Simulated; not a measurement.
Species: Bk IV. Configuration: [Rn] 5f(5/2: 6, 7/2: 1) 7s1 (not the ground configuration).

Method: Dirac Kohn-Sham, BLYP, spin-unpolarised, spherical densities, finite nucleus; Fermi nuclear charge, rms radius 5.82 fm (estimated from 0.836 A^(1/3) + 0.57 fm); computed with a radial shooting solver on a logarithmic mesh with Libxc functionals.

Energy parts (hartree):
total: -32198.7179
kinetic: 40602.0042
electron-nucleus: -84069.3050
Hartree: 11797.3787
exchange-correlation: -528.7959

Orbitals (lengths in bohr, moments of r in powers of bohr; r(max) is where P^2 peaks):
| orbital | occ. | eigenvalue (hartree) | r(max) | <r^2> |
|---|---|---|---|---|
| 1s1/2 | 2 | -4841.525 | 0.007361 | 0.0002249 |
| 2s1/2 | 2 | -923.9658 | 0.04471 | 0.003282 |
| 2p1/2 | 2 | -893.8801 | 0.03137 | 0.002229 |
| 2p3/2 | 4 | -710.2393 | 0.04098 | 0.003387 |
| 3s1/2 | 2 | -238.1258 | 0.1266 | 0.02127 |
| 3p1/2 | 2 | -224.1182 | 0.1167 | 0.01897 |
| 3p3/2 | 4 | -181.2215 | 0.1356 | 0.02503 |
| 3d3/2 | 4 | -158.9811 | 0.1038 | 0.01865 |
| 3d5/2 | 6 | -150.5513 | 0.1088 | 0.02024 |
| 4s1/2 | 2 | -63.45927 | 0.2809 | 0.09753 |
| 4p1/2 | 2 | -56.98714 | 0.2762 | 0.09650 |
| 4p3/2 | 4 | -45.50492 | 0.3123 | 0.1228 |
| 4d3/2 | 4 | -35.20866 | 0.2992 | 0.1205 |
| 4d5/2 | 6 | -33.13760 | 0.3094 | 0.1286 |
| 4f5/2 | 6 | -19.57600 | 0.2598 | 0.1185 |
| 4f7/2 | 8 | -19.01245 | 0.2642 | 0.1224 |
| 5s1/2 | 2 | -15.40623 | 0.5754 | 0.4048 |
| 5p1/2 | 2 | -12.77998 | 0.5884 | 0.4336 |
| 5p3/2 | 4 | -9.88211 | 0.6612 | 0.5516 |
| 5d3/2 | 4 | -6.01650 | 0.7043 | 0.6747 |
| 5d5/2 | 6 | -5.58251 | 0.7273 | 0.7232 |
| 6s1/2 | 2 | -3.19837 | 1.202 | 1.892 |
| 6p1/2 | 2 | -2.39578 | 1.297 | 2.305 |
| 6p3/2 | 4 | -1.89189 | 1.488 | 3.074 |
| 5f5/2 | 6 | -1.40361 | 0.8763 | 1.482 |
| 5f7/2 | 1 | -1.34247 | 0.8931 | 1.559 |
| 7s1/2 | 1 | -0.94019 | 2.746 | 9.784 |

The highest occupied level is 7s1/2 at -25.584 eV. Summed over all electrons, <r^2> = 56.07 bohr^2, which gives a Langevin (diamagnetic) susceptibility term of -44.4 x 10^-6 cm^3/mol.

The calculation behind this took 0.26 s of wall time on one thread (processor not recorded).
